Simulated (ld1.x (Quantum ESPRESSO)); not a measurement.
# Pseudopotential generation for thorium (Th): PAW, PBE, scalar-relativistic.

```json
{
  "Element": "thorium (Th)",
  "Generator": "ld1.x (Quantum ESPRESSO) 7.5",
  "Type": "PAW",
  "Functional": "PBE",
  "Relativity": "scalar-relativistic",
  "Frozen core": "[Xe] 4f14 5d10",
  "Valence charge": "12",
  "Reference configuration": "5f0 6s2 6p6 6d2 7s2 7p0",
  "Partial waves": "6s (bound): rcut 2.40, rcutus 3.15 bohr; 7s (bound): rcut 2.40, rcutus 3.15 bohr; 6p (bound): rcut 2.75, rcutus 3.75 bohr; 7p (bound, empty): rcut 2.75, rcutus 3.75 bohr; 6d (bound): rcut 3.30, rcutus 4.45 bohr; 6d channel at 1.2 Ry: rcut 3.30, rcutus 4.45 bohr; 5f (bound, empty): rcut 1.15, rcutus 1.25 bohr; 5f channel at 1.25 Ry: rcut 1.15, rcutus 1.25 bohr",
  "Local potential": "all-electron potential smoothed inside 3.80 bohr (lloc = -1)",
  "Core correction": "Bessel-smoothed model core inside 0.65 bohr",
  "Augmentation charge": "BESSEL, radius 1.10 bohr"
}
```

(1) Does this generation succeed?

Results:

(1) No. ld1.x (Quantum ESPRESSO) 7.5 stopped with "compute_chi: n is too large": near the origin the numerical χ = (ε − T − V_loc)φ did not join its small-r series within 0.05 bohr.

Timing: the calculation behind this lasted 0.19 s of wall time on one thread (processor not recorded).
